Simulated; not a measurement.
A made-up structure of CH₃BSSi, singlet:

```
7
angstrom
Si -0.7479 1.5815 0.5617
C 0.0117 0.1395 0.1815
B 1.4689 -2.5243 -0.4581
S 0.6260 -1.0268 -0.1363
H -1.7497 2.2483 -0.3029
H -0.5023 2.3491 1.8050
H 0.9773 -2.7318 -1.4768
```

It is relaxed with PBE-D4/def2-SVP and then PBE0-D4/def2-TZVP. Atoms count as bonded within 1.22 times the sum of their covalent radii (H–H: 0.88 Å). The end point is not checked to be a true minimum.

Q: Does its bonding change? (Judge from chemistry; the calculation decides.)

A: The calculation gives: No: no bond forms or breaks.

Where it ends: The first stage lowers the energy by 2.75 eV in 16 steps. It ends as CH₃BSSi ([BH][S][C][SiH2]):
```
7
angstrom
Si -0.6879 1.5907 0.6719
C 0.3387 0.2270 0.8648
B 1.0615 -2.2587 -0.8102
S 0.3337 -0.8569 -0.4305
H -1.5836 1.9725 -0.4558
H -0.7156 2.5661 1.7807
H 1.3375 -3.2051 -1.4468
```

Labels in which every atom is bracketed show which atoms are joined, not bond orders.

For scale, one of the runs: PBE0-D4/def2-TZVP relaxation, 154 basis functions, launched by `dft run in.yaml --threads 2 --pin off --events-out ev --progress --plain --max-ram 4352MiB`. Hardware: 2 CPU threads of an Intel Xeon 6975P-C, shared host. Wall time about 22 s.
